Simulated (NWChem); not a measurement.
System: AlNH₅F; SMILES of its parts N.[F][AlH2]

```xyz
8

Al    -0.6476     0.2770     0.0000
H     -1.4188     0.1515     1.3952
H     -1.4191     0.1516    -1.3951
F      0.6949     1.3062     0.0000
N      0.4373    -1.4734     0.0000
H      1.0384    -1.5192    -0.8249
H     -0.1431    -2.3136     0.0056
H      1.0461    -1.5136     0.8195
```
Atoms are numbered in this order, from 1.

Computed with NWChem. Geometry: optimised at PBE0/def2-SVP. Ions are spin-unrestricted doublets at the neutral geometry; other ion states weren't tried. Functional: LC-ωPBE (HJS hole) with def2-SVP; rows give the range parameter ω in 1/bohr.

**Question.** At which range parameter does −ε(HOMO) equal the ΔSCF ionisation energy (optimal tuning)?

**Answer.** about 0.43 per bohr, by linear interpolation in these runs:
```
range parameter (1/bohr)  vertical ionisation energy, ΔSCF (eV)  −ε(HOMO) (eV)  ΔSCF minus −ε(HOMO) (eV)
------------------------  -------------------------------------  -------------  ------------------------
0.05                                                      10.59           6.81                      3.78
0.35                                                      10.19           9.94                      0.25
0.40                                                      10.29          10.22                      0.07
0.50                                                      10.45          10.65                     -0.20
0.60                                                      10.54          10.95                     -0.41
```
